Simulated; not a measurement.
## Nudged elastic band run: FH6NOZn

input.yaml

```yaml
crystal:
  periodic: [false, false, false]
  atoms:
    - { symbol: Zn, position_ang: [0.55195, 1.078822, 1.130422] }
    - { symbol: H, position_ang: [0.789228, 1.559828, -0.338395] }
    - { symbol: O, position_ang: [0.62617, 1.196117, 2.920513] }
    - { symbol: H, position_ang: [-0.456862, -0.882786, -0.219458] }
    - { symbol: F, position_ang: [-0.415643, -0.799433, 0.801631] }
    - { symbol: H, position_ang: [0.091246, 0.193358, -1.688982] }
    - { symbol: "N", position_ang: [-0.371884, -0.721298, -1.651888] }
    - { symbol: H, position_ang: [0.232226, 0.42333, 3.337483] }
    - { symbol: H, position_ang: [-1.259176, -0.651828, -2.148171] }
    - { symbol: H, position_ang: [0.212645, -1.396109, -2.143256] }
magnetization:
  spin_polarized: true
basis:
  gaussian: { orbitals: def2-SVP }
hamiltonian:
  xc: pbe0
  dispersion: d4
neb:
  order_check: false
  images: 7
  f_tol: 0.05
  max_iterations: 60
  final_atoms:
    - { symbol: Zn, position_ang: [-0.00757145, 0.08202461, 1.64024719] }
    - { symbol: H, position_ang: [0.63131466, 1.34259999, -0.18082199] }
    - { symbol: O, position_ang: [0.84468733, 1.46158047, 2.34249561] }
    - { symbol: H, position_ang: [-0.72440051, -1.3368534, -1.02349274] }
    - { symbol: F, position_ang: [-0.85704967, -1.28945907, 0.95296708] }
    - { symbol: H, position_ang: [0.3356019, 0.76902976, -0.59751471] }
    - { symbol: "N", position_ang: [-0.55125484, -1.17290089, -2.01819232] }
    - { symbol: H, position_ang: [0.87745328, 1.4870766, 3.3039774] }
    - { symbol: H, position_ang: [-0.99932864, -0.29565551, -2.27328829] }
    - { symbol: H, position_ang: [0.45044794, -1.04744156, -2.14647822] }
  initial_path:
    images:
      - { positions_ang: [[0.55195, 1.078822, 1.130422], [0.789228, 1.559828, -0.338395], [0.62617, 1.196117, 2.920513], [-0.456862, -0.882786, -0.219458], [-0.415643, -0.799433, 0.801631], [0.091246, 0.193358, -1.688982], [-0.371884, -0.721298, -1.651888], [0.232226, 0.42333, 3.337483], [-1.259176, -0.651828, -2.148171], [0.212645, -1.396109, -2.143256]] }
      - { positions_ang: [[0.53678599, 1.08218007, 1.15341978], [0.73801536, 1.46998966, -0.45073166], [0.63850341, 1.19910599, 2.92746613], [-0.47341317, -0.90037015, -0.24889938], [-0.43066689, -0.79128583, 0.81434954], [0.12653543, 0.25840277, -1.59823982], [-0.36677329, -0.7188203, -1.64885977], [0.24819847, 0.42181481, 3.33620549], [-1.2453523, -0.63595194, -2.15190375], [0.22806699, -1.38506409, -2.13290757]] }
      - { positions_ang: [[0.52162197, 1.08553814, 1.17641757], [0.68680272, 1.38015133, -0.56306832], [0.65083682, 1.20209498, 2.93441926], [-0.48996434, -0.91795431, -0.27834075], [-0.44569078, -0.78313865, 0.82706807], [0.16182485, 0.32344754, -1.50749765], [-0.36166258, -0.71634259, -1.64583153], [0.26417093, 0.42029962, 3.33492798], [-1.23152859, -0.62007587, -2.1556365], [0.24348899, -1.37401919, -2.12255915]] }
      - { positions_ang: [[0.50645796, 1.08889621, 1.19941535], [0.63559008, 1.29031299, -0.67540497], [0.66317024, 1.20508398, 2.9413724], [-0.50651552, -0.93553846, -0.30778213], [-0.46071466, -0.77499148, 0.83978661], [0.19711428, 0.38849231, -1.41675547], [-0.35655186, -0.71386489, -1.6428033], [0.2801434, 0.41878443, 3.33365048], [-1.21770489, -0.60419981, -2.15936924], [0.25891098, -1.36297428, -2.11221072]] }
      - { positions_ang: [[0.49129394, 1.09225428, 1.22241313], [0.58437743, 1.20047466, -0.78774163], [0.67550365, 1.20807297, 2.94832553], [-0.52306669, -0.95312261, -0.3372235], [-0.47573855, -0.7668443, 0.85250514], [0.23240371, 0.45353708, -1.32601329], [-0.35144115, -0.71138719, -1.63977507], [0.29611587, 0.41726924, 3.33237297], [-1.20388119, -0.58832374, -2.16310199], [0.27433298, -1.35192938, -2.10186229]] }
      - { positions_ang: [[0.36657759, 0.83969686, 1.32687165], [0.59611174, 1.23600599, -0.63601172], [0.71779957, 1.27144984, 2.79686805], [-0.57340014, -1.04905531, -0.50879081], [-0.57106633, -0.89749799, 0.87762062], [0.25820326, 0.53241025, -1.14388865], [-0.40139457, -0.82676561, -1.73437938], [0.44145022, 0.68472108, 3.32527408], [-1.15274305, -0.51515668, -2.19064857], [0.31836172, -1.27580742, -2.11301627]] }
      - { positions_ang: [[0.24186124, 0.58713944, 1.43133016], [0.60784605, 1.27153732, -0.48428181], [0.76009549, 1.33482672, 2.64541057], [-0.6237336, -1.14498801, -0.68035812], [-0.66639411, -1.02815169, 0.90273611], [0.28400281, 0.61128342, -0.961764], [-0.451348, -0.94214404, -1.82898369], [0.58678458, 0.95217292, 3.31817518], [-1.10160491, -0.44198963, -2.21819514], [0.36239046, -1.19968547, -2.12417026]] }
      - { positions_ang: [[0.11714489, 0.33458203, 1.53578868], [0.61958035, 1.30706866, -0.3325519], [0.80239141, 1.39820359, 2.49395309], [-0.67406705, -1.24092071, -0.85192543], [-0.76172189, -1.15880538, 0.92785159], [0.30980235, 0.69015659, -0.77963936], [-0.50130142, -1.05752246, -1.923588], [0.73211893, 1.21962476, 3.31107629], [-1.05046678, -0.36882257, -2.24574172], [0.4064192, -1.12356351, -2.13532424]] }
      - { positions_ang: [[-0.00757145, 0.08202461, 1.64024719], [0.63131466, 1.34259999, -0.18082199], [0.84468733, 1.46158047, 2.34249561], [-0.72440051, -1.3368534, -1.02349274], [-0.85704967, -1.28945907, 0.95296708], [0.3356019, 0.76902976, -0.59751471], [-0.55125484, -1.17290089, -2.01819232], [0.87745328, 1.4870766, 3.3039774], [-0.99932864, -0.29565551, -2.27328829], [0.45044794, -1.04744156, -2.14647822]] }
```

Launched with:

```bash
$ dft run input.yaml --threads 4 --pin off --max-ram 5120MiB --backend cpu --events-out ev --progress --plain --runs-dir out
```

Output, in part (warnings, iteration lines):

```
NEB end point (image 0): max|allowed force component| = 1.909e-2 eV/Å (the criterion of neb.relax_end_points is 1.000e-2)
NEB end point (image 8): max|allowed force component| = 2.797e-2 eV/Å (the criterion of neb.relax_end_points is 1.000e-2)
NEB iter   1: max|band force component| = 1.484e1 eV/Å  barrier→ = 4.6900 eV  barrier← = 4.0247 eV  Δτ_max = 0.2000 Å  (257 SCF iters)
NEB iter   2: max|band force component| = 4.454e0 eV/Å  barrier→ = 1.2208 eV  barrier← = 0.5555 eV  Δτ_max = 0.2000 Å  (220 SCF iters)
NEB iter   3: max|band force component| = 1.681e0 eV/Å  barrier→ = 0.8201 eV  barrier← = 0.1548 eV  Δτ_max = 0.2000 Å  (213 SCF iters)
NEB iter   4: max|band force component| = 1.288e0 eV/Å  barrier→ = 0.7358 eV  barrier← = 0.0705 eV  Δτ_max = 0.1989 Å  (212 SCF iters)
NEB iter   5: max|band force component| = 1.111e0 eV/Å  barrier→ = 0.7056 eV  barrier← = 0.0403 eV  Δτ_max = 0.2000 Å  (212 SCF iters)
NEB iter   6: max|band force component| = 1.128e0 eV/Å  barrier→ = 0.6825 eV  barrier← = 0.0172 eV  Δτ_max = 0.1007 Å  (212 SCF iters)
NEB iter   7: max|band force component| = 1.649e0 eV/Å  barrier→ = 0.6954 eV  barrier← = 0.0301 eV  Δτ_max = 0.0497 Å  (217 SCF iters)
NEB iter   8: max|band force component| = 3.684e-1 eV/Å  barrier→ = 0.6668 eV  barrier← = 0.0015 eV  CI = image 7  Δτ_max = 0.1026 Å  (218 SCF iters)
NEB iter   9: max|band force component| = 9.971e-1 eV/Å  barrier→ = 0.6669 eV  barrier← = 0.0016 eV  CI = image 7  Δτ_max = 0.0497 Å  (217 SCF iters)
NEB iter  10: max|band force component| = 3.278e-1 eV/Å  barrier→ = 0.6670 eV  barrier← = 0.0017 eV  CI = image 7  Δτ_max = 0.1000 Å  (215 SCF iters)
NEB iter  11: max|band force component| = 7.162e-1 eV/Å  barrier→ = 0.6693 eV  barrier← = 0.0040 eV  CI = image 7  Δτ_max = 0.0499 Å  (214 SCF iters)
NEB iter  12: max|band force component| = 1.849e-1 eV/Å  barrier→ = 0.6702 eV  barrier← = 0.0049 eV  CI = image 7  Δτ_max = 0.0855 Å  (212 SCF iters)
NEB iter  13: max|band force component| = 1.535e-1 eV/Å  barrier→ = 0.6699 eV  barrier← = 0.0046 eV  CI = image 7  Δτ_max = 0.1001 Å  (214 SCF iters)
NEB iter  14: max|band force component| = 5.362e-1 eV/Å  barrier→ = 0.6697 eV  barrier← = 0.0044 eV  CI = image 7  Δτ_max = 0.0505 Å  (222 SCF iters)
NEB iter  15: max|band force component| = 1.990e-1 eV/Å  barrier→ = 0.6707 eV  barrier← = 0.0054 eV  CI = image 7  Δτ_max = 0.1000 Å  (215 SCF iters)
NEB iter  16: max|band force component| = 4.441e-1 eV/Å  barrier→ = 0.6726 eV  barrier← = 0.0073 eV  CI = image 7  Δτ_max = 0.0501 Å  (217 SCF iters)
NEB iter  17: max|band force component| = 2.988e-1 eV/Å  barrier→ = 0.6743 eV  barrier← = 0.0090 eV  CI = image 7  Δτ_max = 0.0506 Å  (219 SCF iters)
NEB iter  18: max|band force component| = 2.230e-1 eV/Å  barrier→ = 0.6759 eV  barrier← = 0.0106 eV  CI = image 7  Δτ_max = 0.0501 Å  (219 SCF iters)
NEB iter  19: max|band force component| = 1.446e-1 eV/Å  barrier→ = 0.6778 eV  barrier← = 0.0125 eV  CI = image 7  Δτ_max = 0.0503 Å  (219 SCF iters)
NEB iter  20: max|band force component| = 8.984e-2 eV/Å  barrier→ = 0.6797 eV  barrier← = 0.0144 eV  CI = image 7  Δτ_max = 0.0501 Å  (213 SCF iters)
NEB iter  21: max|band force component| = 1.081e-1 eV/Å  barrier→ = 0.6817 eV  barrier← = 0.0164 eV  CI = image 7  Δτ_max = 0.0250 Å  (214 SCF iters)
NEB iter  22: max|band force component| = 7.783e-2 eV/Å  barrier→ = 0.6826 eV  barrier← = 0.0173 eV  CI = image 7  Δτ_max = 0.0250 Å  (212 SCF iters)
NEB iter  23: max|band force component| = 8.542e-2 eV/Å  barrier→ = 0.6836 eV  barrier← = 0.0183 eV  CI = image 7  Δτ_max = 0.0251 Å  (215 SCF iters)
NEB iter  24: max|band force component| = 7.719e-2 eV/Å  barrier→ = 0.6844 eV  barrier← = 0.0191 eV  CI = image 7  Δτ_max = 0.0250 Å  (219 SCF iters)
NEB iter  25: max|band force component| = 7.999e-2 eV/Å  barrier→ = 0.6854 eV  barrier← = 0.0201 eV  CI = image 7  Δτ_max = 0.0502 Å  (218 SCF iters)
NEB iter  26: max|band force component| = 1.193e-1 eV/Å  barrier→ = 0.6871 eV  barrier← = 0.0218 eV  CI = image 7  Δτ_max = 0.0504 Å  (220 SCF iters)
NEB iter  27: max|band force component| = 1.361e-1 eV/Å  barrier→ = 0.6889 eV  barrier← = 0.0236 eV  CI = image 7  Δτ_max = 0.0503 Å  (221 SCF iters)
NEB iter  28: max|band force component| = 1.847e-1 eV/Å  barrier→ = 0.6904 eV  barrier← = 0.0251 eV  CI = image 7  Δτ_max = 0.0505 Å  (219 SCF iters)
NEB iter  29: max|band force component| = 2.191e-1 eV/Å  barrier→ = 0.6917 eV  barrier← = 0.0264 eV  CI = image 7  Δτ_max = 0.1009 Å  (218 SCF iters)
NEB iter  30: max|band force component| = 4.408e-1 eV/Å  barrier→ = 0.6926 eV  barrier← = 0.0273 eV  CI = image 7  Δτ_max = 0.0503 Å  (213 SCF iters)
NEB iter  31: max|band force component| = 2.681e-1 eV/Å  barrier→ = 0.6921 eV  barrier← = 0.0268 eV  CI = image 7  Δτ_max = 0.1008 Å  (218 SCF iters)
NEB iter  32: max|band force component| = 7.379e-1 eV/Å  barrier→ = 0.6916 eV  barrier← = 0.0263 eV  CI = image 7  Δτ_max = 0.0504 Å  (217 SCF iters)
NEB iter  33: max|band force component| = 2.391e-1 eV/Å  barrier→ = 0.6915 eV  barrier← = 0.0262 eV  CI = image 7  Δτ_max = 0.0995 Å  (215 SCF iters)
NEB iter  34: max|band force component| = 5.726e-1 eV/Å  barrier→ = 0.6916 eV  barrier← = 0.0263 eV  CI = image 7  Δτ_max = 0.0505 Å  (208 SCF iters)
NEB iter  35: max|band force component| = 1.630e-1 eV/Å  barrier→ = 0.6915 eV  barrier← = 0.0262 eV  CI = image 7  Δτ_max = 0.1013 Å  (215 SCF iters)
NEB iter  36: max|band force component| = 2.007e-1 eV/Å  barrier→ = 0.6915 eV  barrier← = 0.0262 eV  CI = image 7  Δτ_max = 0.0500 Å  (214 SCF iters)
NEB iter  37: max|band force component| = 2.278e-1 eV/Å  barrier→ = 0.6915 eV  barrier← = 0.0262 eV  CI = image 7  Δτ_max = 0.0252 Å  (207 SCF iters)
NEB iter  38: max|band force component| = 1.536e-1 eV/Å  barrier→ = 0.6915 eV  barrier← = 0.0262 eV  CI = image 7  Δτ_max = 0.0503 Å  (210 SCF iters)
NEB iter  39: max|band force component| = 1.582e-1 eV/Å  barrier→ = 0.6915 eV  barrier← = 0.0262 eV  CI = image 7  Δτ_max = 0.0250 Å  (209 SCF iters)
NEB iter  40: max|band force component| = 2.489e-1 eV/Å  barrier→ = 0.6915 eV  barrier← = 0.0262 eV  CI = image 7  Δτ_max = 0.0125 Å  (209 SCF iters)
NEB iter  41: max|band force component| = 1.362e-1 eV/Å  barrier→ = 0.6915 eV  barrier← = 0.0262 eV  CI = image 7  Δτ_max = 0.0250 Å  (183 SCF iters)
NEB iter  42: max|band force component| = 1.246e-1 eV/Å  barrier→ = 0.6915 eV  barrier← = 0.0262 eV  CI = image 7  Δτ_max = 0.0503 Å  (208 SCF iters)
NEB iter  43: max|band force component| = 2.023e-1 eV/Å  barrier→ = 0.6915 eV  barrier← = 0.0262 eV  CI = image 7  Δτ_max = 0.0250 Å  (208 SCF iters)
NEB iter  44: max|band force component| = 1.093e-1 eV/Å  barrier→ = 0.6915 eV  barrier← = 0.0262 eV  CI = image 7  Δτ_max = 0.0500 Å  (208 SCF iters)
NEB iter  45: max|band force component| = 1.408e-1 eV/Å  barrier→ = 0.6915 eV  barrier← = 0.0262 eV  CI = image 7  Δτ_max = 0.0250 Å  (203 SCF iters)
NEB iter  46: max|band force component| = 8.996e-2 eV/Å  barrier→ = 0.6915 eV  barrier← = 0.0262 eV  CI = image 7  Δτ_max = 0.0503 Å  (185 SCF iters)
NEB iter  47: max|band force component| = 9.512e-2 eV/Å  barrier→ = 0.6915 eV  barrier← = 0.0262 eV  CI = image 7  Δτ_max = 0.0250 Å  (204 SCF iters)
NEB iter  48: max|band force component| = 7.195e-2 eV/Å  barrier→ = 0.6915 eV  barrier← = 0.0262 eV  CI = image 7  Δτ_max = 0.0500 Å  (186 SCF iters)
NEB iter  49: max|band force component| = 6.806e-2 eV/Å  barrier→ = 0.6915 eV  barrier← = 0.0262 eV  CI = image 7  Δτ_max = 0.1006 Å  (203 SCF iters)
NEB iter  50: max|band force component| = 9.175e-2 eV/Å  barrier→ = 0.6915 eV  barrier← = 0.0262 eV  CI = image 7  Δτ_max = 0.0500 Å  (204 SCF iters)
NEB iter  51: max|band force component| = 8.711e-2 eV/Å  barrier→ = 0.6915 eV  barrier← = 0.0262 eV  CI = image 7  Δτ_max = 0.0498 Å  (208 SCF iters)
NEB iter  52: max|band force component| = 1.816e-1 eV/Å  barrier→ = 0.6915 eV  barrier← = 0.0262 eV  CI = image 7  Δτ_max = 0.0251 Å  (209 SCF iters)
NEB iter  53: max|band force component| = 9.789e-2 eV/Å  barrier→ = 0.6915 eV  barrier← = 0.0262 eV  CI = image 7  Δτ_max = 0.0251 Å  (192 SCF iters)
NEB iter  54: max|band force component| = 1.452e-1 eV/Å  barrier→ = 0.6915 eV  barrier← = 0.0262 eV  CI = image 7  Δτ_max = 0.0125 Å  (184 SCF iters)
NEB iter  55: max|band force component| = 5.415e-2 eV/Å  barrier→ = 0.6915 eV  barrier← = 0.0262 eV  CI = image 7  Δτ_max = 0.0250 Å  (167 SCF iters)
NEB iter  56: max|band force component| = 6.925e-2 eV/Å  barrier→ = 0.6915 eV  barrier← = 0.0262 eV  CI = image 7  Δτ_max = 0.0125 Å  (185 SCF iters)
NEB iter  57: max|band force component| = 7.513e-2 eV/Å  barrier→ = 0.6915 eV  barrier← = 0.0262 eV  CI = image 7  Δτ_max = 0.0251 Å  (178 SCF iters)
NEB iter  58: max|band force component| = 9.301e-2 eV/Å  barrier→ = 0.6915 eV  barrier← = 0.0262 eV  CI = image 7  Δτ_max = 0.0502 Å  (184 SCF iters)
NEB iter  59: max|band force component| = 1.206e-1 eV/Å  barrier→ = 0.6915 eV  barrier← = 0.0262 eV  CI = image 7  Δτ_max = 0.1009 Å  (206 SCF iters)
NEB iter  60: max|band force component| = 2.164e-1 eV/Å  barrier→ = 0.6915 eV  barrier← = 0.0262 eV  CI = image 7  Δτ_max = 0.1013 Å  (207 SCF iters)
Error: NEB band did not converge after 60 iterations: max|band force component| = 2.16e-1 eV/Å (threshold 5.0e-2); raise `neb.max_iterations` in a new run, which can start from the last band evaluated (`neb.initial_path`, with `crystal.atoms` and `neb.final_atoms` set to its first and last images), …
```

The run ended unconverged. The band didn't meet its force threshold, so its energies are provisional: the largest band force was still 0.22 eV/Å, and over the last iterations the top stayed at 0.69 eV. Neighbouring images lie up to 2.5 Å apart, so the band is torn or far too coarse. Inner images lie below an end point, which means an intermediate or an end that isn't the lowest structure nearby. The orbitals stay closed-shell, which can raise the energy where a bond breaks towards radicals; this wasn't checked here.

Final band (atoms are numbered from 1 in the order of the input):

```json
{"image": "0", "path coordinate (Å)": "0.00", "energy (kJ/mol)": "0.0", "Zn1–H2 (Å)": "1.56", "H6–N7 (Å)": "1.03", "H2–H6 (Å)": "2.04"}
{"image": "1", "path coordinate (Å)": "1.79", "energy (kJ/mol)": "25.4", "Zn1–H2 (Å)": "1.59", "H6–N7 (Å)": "1.05", "H2–H6 (Å)": "1.70"}
{"image": "2", "path coordinate (Å)": "3.57", "energy (kJ/mol)": "34.2", "Zn1–H2 (Å)": "2.28", "H6–N7 (Å)": "2.25", "H2–H6 (Å)": "0.77"}
{"image": "3", "path coordinate (Å)": "5.31", "energy (kJ/mol)": "45.8", "Zn1–H2 (Å)": "2.10", "H6–N7 (Å)": "2.06", "H2–H6 (Å)": "0.79"}
{"image": "4", "path coordinate (Å)": "7.05", "energy (kJ/mol)": "13.0", "Zn1–H2 (Å)": "2.41", "H6–N7 (Å)": "2.46", "H2–H6 (Å)": "0.76"}
{"image": "5", "path coordinate (Å)": "8.79", "energy (kJ/mol)": "-21.5", "Zn1–H2 (Å)": "3.03", "H6–N7 (Å)": "3.32", "H2–H6 (Å)": "0.77"}
{"image": "6", "path coordinate (Å)": "10.53", "energy (kJ/mol)": "-19.1", "Zn1–H2 (Å)": "2.53", "H6–N7 (Å)": "3.16", "H2–H6 (Å)": "0.77"}
{"image": "7", "path coordinate (Å)": "12.28", "energy (kJ/mol)": "66.7", "Zn1–H2 (Å)": "2.37", "H6–N7 (Å)": "2.68", "H2–H6 (Å)": "0.77"}
{"image": "8", "path coordinate (Å)": "14.79", "energy (kJ/mol)": "64.2", "Zn1–H2 (Å)": "2.31", "H6–N7 (Å)": "2.56", "H2–H6 (Å)": "0.77"}
```

Run time: 25 min on 4 threads of Arm Neoverse N1, with other jobs on the host, peak memory 0.35 GiB.
